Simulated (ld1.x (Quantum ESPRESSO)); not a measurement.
## PBE TM dataset for Zn, scalar-relativistic all-electron reference.

The input file (ld1.x (Quantum ESPRESSO) 7.5):

```
&input
   title='Zn', zed=30., rel=1, dft='PBE', iswitch=3,
   config='[Ar] 3d10 4s1.5 4p0',
   nld=3, rlderiv=1.15, eminld=-12.0, emaxld=5.0, deld=0.04
 /
 &inputp
   pseudotype=2, tm=.true., lloc=-1, rcloc=0.55,
   nlcc=.true., rcore=0.50,
   file_pseudopw='Zn.UPF', file_wfcaegen='ae.wfc', file_wfcncgen='nc.wfc', file_beta='beta', file_chi='chi'
 /
3
3S  1  0   2.00   0.00  0.75  0.75  0.0
3P  2  1   6.00   0.00  1.05  1.05  0.0
3D  3  2  10.00   0.00  0.70  0.70  0.0
 &test
   configts(1)='3s2 3p6 3d10 4s1.5 4p0'
 /
```

Command:

```bash
ld1.x < Zn.in > Zn.out
```

The program printed (shortened: banner, matrices, multipoles, cross overlaps and the repeated all-electron block are left out):

```
Program LD1 v.7.5
     --------------------------- All-electron run ----------------------------

     Zn
     scalar relativistic calculation

     atomic number is 30.00
     dft =PBE   lsd =0 sic =0 latt =0  beta=0.20 tr2=1.0E-14
     Exchange-correlation= PBE
                           (   1   4   3   4   0   0   0)
     mesh =1201 r(mesh) =  99.36527 a.u. xmin = -7.00 dx = 0.01250
     1 Ry =  13.60569312 eV, c = 137.03599908

     n l     nl                  e(Ry)          e(Ha)          e(eV)
     1 0     1S 1( 2.00)      -700.4692      -350.2346     -9530.3695
     2 0     2S 1( 2.00)       -85.4697       -42.7349     -1162.8748
     2 1     2P 1( 6.00)       -74.1291       -37.0646     -1008.5784
     3 0     3S 1( 2.00)        -9.8376        -4.9188      -133.8479
     3 1     3P 1( 6.00)        -6.4697        -3.2349       -88.0253
     3 2     3D 1(10.00)        -1.0833        -0.5417       -14.7395
     4 0     4S 1( 1.50)        -0.7232        -0.3616        -9.8401
     4 1     4P 1( 0.00)        -0.3118        -0.1559        -4.2422

     final scf error:  4.9E-15 reached in  28 iterations

     Etot =   -3591.751244 Ry,   -1795.875622 Ha,  -48868.265197 eV

     Ekin =    3648.953685 Ry,    1824.476842 Ha,   49646.544053 eV
     Encl =   -8645.375926 Ry,   -4322.687963 Ha, -117626.331776 eV
     Eh   =    1547.494776 Ry,     773.747388 Ha,   21054.739038 eV
     Exc  =    -142.823779 Ry,     -71.411890 Ha,   -1943.216512 eV

     normalization and overlap integrals

     s(1S/1S) =  1.000000  <r> =   0.0503  <r2> =    0.0034  r(max) =   0.0329
     s(2S/2S) =  1.000000  <r> =   0.2262  <r2> =    0.0604  r(max) =   0.1894
     s(2P/2P) =  1.000000  <r> =   0.1983  <r2> =    0.0482  r(max) =   0.1513
     s(3S/3S) =  1.000000  <r> =   0.6811  <r2> =    0.5363  r(max) =   0.5908
     s(3P/3P) =  1.000000  <r> =   0.7135  <r2> =    0.6018  r(max) =   0.5908
     s(3D/3D) =  1.000000  <r> =   0.9046  <r2> =    1.1050  r(max) =   0.5691
     s(4S/4S) =  1.000000  <r> =   2.5138  <r2> =    7.3450  r(max) =   2.0366
     s(4P/4P) =  1.000000  <r> =   3.5369  <r2> =   14.8208  r(max) =   2.7492

     ------------------------ End of All-electron run ------------------------

     --------------------- Generating NC pseudopotential ---------------------

      Generating local potential from pseudized AE potential:
      Matching radius rcloc =   0.5500

      Local pseudo, rcloc= 0.548 Estimated cut-off energy=    81.01 Ry

      Computing core charge for nlcc:

       r > 0.50 : true rho core
       r < 0.50 : rho core = a sin(br)/r    a=   6.45  b=   5.53

      Integrated core pseudo-charge :   2.17

      Wfc   3S  rcut= 0.759  Using Troullier-Martins method

      Wfc   3P  rcut= 1.050  Using Troullier-Martins method

      Wfc   3D  rcut= 0.704  Using Troullier-Martins method

     ------------------- End of pseudopotential generation -------------------

     Computing logarithmic derivative in   1.15324
     Computing logarithmic derivative in   1.15324
     Computing the partial wave expansion
     R is outside the sphere for l=    0 j= 0.00
     R is outside the sphere for l=    1 j= 0.00
     R is outside the sphere for l=    2 j= 0.00

     ---------------------- Testing the pseudopotential ----------------------

     Zn
     scalar relativistic calculation

     atomic number is 30.00   valence charge is 20.00
     dft =PBE   lsd =0 sic =0 latt =0  beta=0.20 tr2=1.0E-14
     mesh =1201 r(mesh) =  99.36527 xmin = -7.00 dx = 0.01250

     n l     nl             e AE (Ry)        e PS (Ry)    De AE-PS (Ry)
     1 0     3S   1( 2.00)       -9.83764       -9.83789        0.00025
     2 1     3P   1( 6.00)       -6.46974       -6.46977        0.00003
     3 2     3D   1(10.00)       -1.08333       -1.08322       -0.00011
     2 0     4S   1( 1.50)       -0.72323       -0.77307        0.04983  !
     3 1     4P   1( 0.00)       -0.31180       -0.31339        0.00159

     eps = 7.9E-15  iter = 14

     Etot =   -3591.751244 Ry,   -1795.875622 Ha,  -48868.265197 eV
     Etotps =  -457.606959 Ry,    -228.803479 Ha,   -6226.059850 eV

     Ekin =     289.472189 Ry,     144.736094 Ha,    3938.469765 eV
     Encl =   -1132.909998 Ry,    -566.454999 Ha,  -15414.025763 eV
     Ehrt =     397.030945 Ry,     198.515473 Ha,    5401.881204 eV
     Ecxc =     -45.346856 Ry,     -22.673428 Ha,    -616.975413 eV
     (Ecc =      -1.848339 Ry,      -0.924170 Ha,     -25.147936 eV)
     Epseu=      34.146761 Ry,      17.073381 Ha,     464.590357 eV

     ---------------------- End of pseudopotential test ----------------------
```

The potential misses its own reference levels by up to 0.7 eV. ld1.x takes every shell without a wave as core, so the model core holds the 4s electrons as well and exchange and correlation see them twice. This cancels in the reference configuration, but the file is broken for other ones, and its errors say nothing about a proper core correction.

Generation and configuration tests took about 7.3 s on one core of a shared server CPU.

Transferability test of the new file with ld1.x, input:

```
&input
   title='Zn', zed=30., rel=1, dft='PBE', iswitch=2,
   config='[Ar] 3d10 4s1.5 4p0'
 /
 &test
   file_pseudo='Zn.UPF', nconf=8,
   configts(1)='3s2 3p6 3d10 4s1.5 4p0',
   configts(2)='3s2 3p6 3d10 4s2 4p0',
   configts(3)='3s2 3p6 3d10 4s1 4p0',
   configts(4)='3s2 3p6 3d10 4s0 4p0',
   configts(5)='3s2 3p6 3d9 4s2 4p1',
   configts(6)='3s2 3p5 3d10 4s2 4p0',
   configts(7)='3s2 3p6 3d10 4s0 4p1',
   configts(8)='3s2 3p6 3d9 4s0 4p0'
 /
```

```bash
ld1.x < Zn.test.in > Zn.test.out
```

Pseudopotential blocks of its output, shortened (energy terms left out):

```
     ---------------------- Testing the pseudopotential ----------------------

     n l     nl             e AE (Ry)        e PS (Ry)    De AE-PS (Ry)
     1 0     3S   1( 2.00)       -9.83764       -9.83789        0.00025
     2 1     3P   1( 6.00)       -6.46974       -6.46977        0.00003
     3 2     3D   1(10.00)       -1.08333       -1.08322       -0.00011
     2 0     4S   1( 1.50)       -0.72323       -0.77307        0.04983  !
     3 1     4P   1( 0.00)       -0.31180       -0.31339        0.00159

     eps = 7.1E-15  iter = 14

     Etot =   -3591.751244 Ry,   -1795.875622 Ha,  -48868.265197 eV
     Etotps =  -457.606958 Ry,    -228.803479 Ha,   -6226.059841 eV

     ---------------------- End of pseudopotential test ----------------------

          ---------------------- Testing the pseudopotential ----------------------

     n l     nl             e AE (Ry)        e PS (Ry)    De AE-PS (Ry)
     1 0     3S   1( 2.00)       -9.49837       -9.47908       -0.01930  !
     2 1     3P   1( 6.00)       -6.12995       -6.11046       -0.01948  !
     3 2     3D   1(10.00)       -0.74529       -0.72594       -0.01935  !
     2 0     4S   1( 2.00)       -0.43941       -0.46766        0.02826  !
     3 1     4P   1( 0.00)       -0.08200       -0.07149       -0.01051  !

     eps = 5.4E-16  iter = 19

     Etot =   -3592.040867 Ry,   -1796.020433 Ha,  -48872.205716 eV
     Etotps =  -457.916019 Ry,    -228.958010 Ha,   -6230.264837 eV
     dEtot_ae =      -0.289623 Ry
     dEtot_ps =      -0.309061 Ry,   Delta E=       0.019439 Ry

     ---------------------- End of pseudopotential test ----------------------

          ---------------------- Testing the pseudopotential ----------------------

     n l     nl             e AE (Ry)        e PS (Ry)    De AE-PS (Ry)
     1 0     3S   1( 2.00)      -10.20896      -10.23100        0.02204  !
     2 1     3P   1( 6.00)       -6.84159       -6.86336        0.02177  !
     3 2     3D   1(10.00)       -1.45234       -1.47369        0.02135  !
     2 0     4S   1( 1.00)       -1.02881       -1.10285        0.07404  !
     3 1     4P   1( 0.00)       -0.57164       -0.58954        0.01789  !

     eps = 9.0E-15  iter = 18

     Etot =   -3591.314101 Ry,   -1795.657050 Ha,  -48862.317563 eV
     Etotps =  -457.138897 Ry,    -228.569448 Ha,   -6219.691543 eV
     dEtot_ae =       0.437143 Ry
     dEtot_ps =       0.468061 Ry,   Delta E=      -0.030918 Ry

     ---------------------- End of pseudopotential test ----------------------

          ---------------------- Testing the pseudopotential ----------------------

     n l     nl             e AE (Ry)        e PS (Ry)    De AE-PS (Ry)
     1 0     3S   1( 2.00)      -11.03312      -11.10535        0.07223  !
     2 1     3P   1( 6.00)       -7.66650       -7.73845        0.07195  !
     3 2     3D   1(10.00)       -2.26787       -2.33902        0.07115  !
     2 0     4S   1( 0.00)       -1.69262       -1.82092        0.12831  !
     3 1     4P   1( 0.00)       -1.15083       -1.21234        0.06151  !

     eps = 7.9E-16  iter = 10

     Etot =   -3589.958585 Ry,   -1794.979293 Ha,  -48843.874834 eV
     Etotps =  -455.682923 Ry,    -227.841462 Ha,   -6199.882018 eV
     dEtot_ae =       1.792659 Ry
     dEtot_ps =       1.924035 Ry,   Delta E=      -0.131376 Ry

     ---------------------- End of pseudopotential test ----------------------

          ---------------------- Testing the pseudopotential ----------------------

     n l     nl             e AE (Ry)        e PS (Ry)    De AE-PS (Ry)
     1 0     3S   1( 2.00)      -10.15994      -10.11900       -0.04094  !
     2 1     3P   1( 6.00)       -6.77861       -6.73798       -0.04063  !
     3 2     3D   1( 9.00)       -1.33743       -1.29652       -0.04091  !
     2 0     4S   1( 2.00)       -0.63629       -0.68485        0.04856  !
     3 1     4P   1( 1.00)       -0.19071       -0.17569       -0.01502  !

     eps = 6.7E-15  iter = 24

     Etot =   -3591.140966 Ry,   -1795.570483 Ha,  -48859.961944 eV
     Etotps =  -457.032084 Ry,    -228.516042 Ha,   -6218.238289 eV
     dEtot_ae =       0.610278 Ry
     dEtot_ps =       0.574874 Ry,   Delta E=       0.035404 Ry

     ---------------------- End of pseudopotential test ----------------------

          ---------------------- Testing the pseudopotential ----------------------

     n l     nl             e AE (Ry)        e PS (Ry)    De AE-PS (Ry)
     1 0     3S   1( 2.00)      -10.83255      -10.78785       -0.04470  !
     2 1     3P   1( 5.00)       -7.45107       -7.40487       -0.04619  !
     3 2     3D   1(10.00)       -1.99155       -1.95342       -0.03813  !
     2 0     4S   1( 2.00)       -1.17481       -1.24388        0.06906  !
     3 1     4P   1( 0.00)       -0.66241       -0.65902       -0.00340

     eps = 6.3E-15  iter = 23

     Etot =   -3585.276624 Ry,   -1792.638312 Ha,  -48780.173503 eV
     Etotps =  -451.179595 Ry,    -225.589797 Ha,   -6138.611109 eV
     dEtot_ae =       6.474620 Ry
     dEtot_ps =       6.427363 Ry,   Delta E=       0.047257 Ry

     ---------------------- End of pseudopotential test ----------------------

          ---------------------- Testing the pseudopotential ----------------------

     n l     nl             e AE (Ry)        e PS (Ry)    De AE-PS (Ry)
     1 0     3S   1( 2.00)      -10.34465      -10.39537        0.05072  !
     2 1     3P   1( 6.00)       -6.97744       -7.02808        0.05064  !
     3 2     3D   1(10.00)       -1.58374       -1.63274        0.04901  !
     2 0     4S   1( 0.00)       -1.11084       -1.19910        0.08825  !
     3 1     4P   1( 1.00)       -0.63824       -0.66062        0.02239  !

     eps = 4.4E-15  iter = 10

     Etot =   -3590.849298 Ry,   -1795.424649 Ha,  -48855.993599 eV
     Etotps =  -456.612768 Ry,    -228.306384 Ha,   -6212.533203 eV
     dEtot_ae =       0.901946 Ry
     dEtot_ps =       0.994190 Ry,   Delta E=      -0.092244 Ry

     ---------------------- End of pseudopotential test ----------------------

          ---------------------- Testing the pseudopotential ----------------------

     n l     nl             e AE (Ry)        e PS (Ry)    De AE-PS (Ry)
     1 0     3S   1( 2.00)      -12.57409      -12.65903        0.08494  !
     2 1     3P   1( 6.00)       -9.19206       -9.27705        0.08498  !
     3 2     3D   1( 9.00)       -3.72772       -3.81129        0.08358  !
     2 0     4S   1( 0.00)       -2.61361       -2.80903        0.19542  !
     3 1     4P   1( 0.00)       -1.95828       -2.04090        0.08262  !

     eps = 5.7E-17  iter =  9

     Etot =   -3586.979404 Ry,   -1793.489702 Ha,  -48803.341013 eV
     Etotps =  -452.625681 Ry,    -226.312840 Ha,   -6158.286112 eV
     dEtot_ae =       4.771840 Ry
     dEtot_ps =       4.981277 Ry,   Delta E=      -0.209438 Ry

     ---------------------- End of pseudopotential test ----------------------
```
